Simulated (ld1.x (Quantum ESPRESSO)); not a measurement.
Po (Z = 84): excitation energies, all-electron against RRKJ

* Element: polonium (Po)
* Generator: ld1.x (Quantum ESPRESSO) 7.5
* Type: norm-conserving RRKJ (Kleinman–Bylander form)
* Functional: PBE
* Relativity: scalar-relativistic
* Frozen core: [Xe] 4f14 5d10
* Valence charge: 6
* Reference configuration: 6s2 6p4
* Partial waves: 6s (bound): rc 1.65 bohr; 6p (bound): rc 1.75 bohr
* Local potential: all-electron potential smoothed inside 1.50 bohr (lloc = -1)
* Core correction: a·sin(br)/r model core inside 1.94 bohr
* rho0: 0.02

Energies are relative to the spin-unpolarised reference configuration 6s2 6p4; without spin polarisation the order of configurations can differ from experiment.

```
valence configuration  charge  ΔE all-electron (eV)  error AE − PS (meV)
              6s2 6p3      +1                 9.209                  -17
              6s2 6p2      +2                26.204                  -84
              6s2 6p1      +3                51.713                 -238
              6s1 6p5       0                11.456                  -27
            6s2 6p3.5    +0.5                 3.686                 -4.1
              6s0 6p6       0                23.232                 -108
            6s2 6p4.3    -0.3                -1.385                 +0.1
```

Levels in the configuration 6s1 6p5:

```json
{"level": "6s", "all-electron (eV)": "-17.885", "pseudo (eV)": "-17.961"}
{"level": "6p", "all-electron (eV)": "-6.264", "pseudo (eV)": "-6.289"}
```

Note: ghost states, extra bound levels that the all-electron valence spectrum of the same l lacks: s at -137.7 eV, p at -30.8 eV, d at -28.4 eV. A true bound ghost makes a file unfit for plane-wave use.

Timing: the run behind this took 1.2 s on one thread (processor not recorded).
